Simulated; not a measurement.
```yaml
crystal:
  periodic: [true, true, true]
  atoms:
    - {symbol: C, position_ang: [2.053659, 0.181534, 1.369040]}
    - {symbol: C, position_ang: [0.909410, -0.102363, 0.457018]}
    - {symbol: C, position_ang: [0.995234, -0.103452, -0.872107]}
    - {symbol: C, position_ang: [-0.222886, -0.410884, -1.683600]}
    - {symbol: C, position_ang: [-1.431150, 0.378903, -1.167787]}
    - {symbol: C, position_ang: [-1.562970, 0.340684, 0.365423]}
    - {symbol: C, position_ang: [-0.428880, -0.429025, 1.053908]}
    - {symbol: H, position_ang: [1.838145, 1.040715, 2.013844]}
    - {symbol: H, position_ang: [2.244380, -0.666994, 2.035528]}
    - {symbol: H, position_ang: [2.969149, 0.390864, 0.812744]}
    - {symbol: H, position_ang: [1.936184, 0.114197, -1.369432]}
    - {symbol: H, position_ang: [-0.443913, -1.485847, -1.622540]}
    - {symbol: H, position_ang: [-0.059788, -0.195531, -2.741915]}
    - {symbol: H, position_ang: [-1.319579, 1.415593, -1.495378]}
    - {symbol: H, position_ang: [-2.342005, 0.002401, -1.641123]}
    - {symbol: H, position_ang: [-2.519833, -0.099883, 0.658136]}
    - {symbol: H, position_ang: [-1.566625, 1.362415, 0.753707]}
    - {symbol: H, position_ang: [-0.609412, -1.507289, 0.946291]}
    - {symbol: H, position_ang: [-0.439118, -0.226058, 2.128244]}
basis:
  gaussian: {orbitals: 6-31G}
hamiltonian: {xc: {name: revPBE0}, dispersion: d3bj}
```

```sh
$ dft run in.yaml --threads 2 --pin off --events-out ev --progress --plain --max-ram 31744MiB --backend cpu
```

It prints (some lines left out):

```
Error: YAML parse error: error: line 2 column 3: crystal: missing field `lattice` (a structure is typed as `lattice` and `atoms`, a molecule's as `atoms` in Å alone, or read from a run's directory, `checkpoint`)
 --> <input>:2:3
1 | crystal:
2 |   periodic: [true, true, true]
3 |   atoms:
4 |     - {symbol: C, position_ang: [2.053659, 0.181534, 1.369040]}
```

**Question.** What is wrong with this run?

**Answer.** The molecule is marked periodic without a cell. The program refused the input.
